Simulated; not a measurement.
Values are calculated unless marked as measured or tabulated.
Ionisation ladder of dysprosium, from Dy XLV to Dy XLVIII. Each ion is in the ground configuration listed by NIST, and IE = E(next ion) - E(this ion). Level of theory: Dirac Kohn-Sham, PBE, spin-unpolarised, spherical densities, finite nucleus; open shells fill j = l - 1/2 first; Fermi nuclear charge, rms radius 5.2218 fm (a radial shooting solver on a logarithmic mesh with Libxc functionals).

| species | configuration | IE, Delta-SCF (eV) | -e(HOMO) (eV) | HOMO | <r> HOMO (bohr) | IE, NIST (eV) | kind | error (eV) |
|---|---|---|---|---|---|---|---|---|
| Dy XLV | [Ar] 3d4 | 3608.5 | 3548.8 | 3d3/2 | 0.193 | 3607 | theory | +1.5 |
| Dy XLVI | [Ar] 3d3 | 3728.7 | 3668.4 | 3d3/2 | 0.191 | 3725 | theory | +3.7 |
| Dy XLVII | [Ar] 3d2 | 3850.3 | 3789.3 | 3d3/2 | 0.189 | 3852 | theory | -1.7 |
| Dy XLVIII | [Ar] 3d1 | 3973.3 | 3911.6 | 3d3/2 | 0.188 | 3970 | theory | +3.3 |

Reference values: NIST Atomic Spectra Database (exp. = measured, semi-emp. = semi-empirical, theory = theoretical value adopted there). The ionisation energy per charge of the ion left behind rises most, in proportion, at Dy XLVI ([Ar] 3d3), from 80.189 to 81.059 eV. Spin polarisation and multiplet splitting are left out, so open shells lie too high by an amount that depends on their filling.

Beside tabulated values, note that spin-unpolarised runs miss the spin-polarisation part of the exchange energy of open shells.

Run times: 5 timed runs behind this took 0.06 to 4 s of wall time each (median 0.07 s), on one thread (processor not recorded).
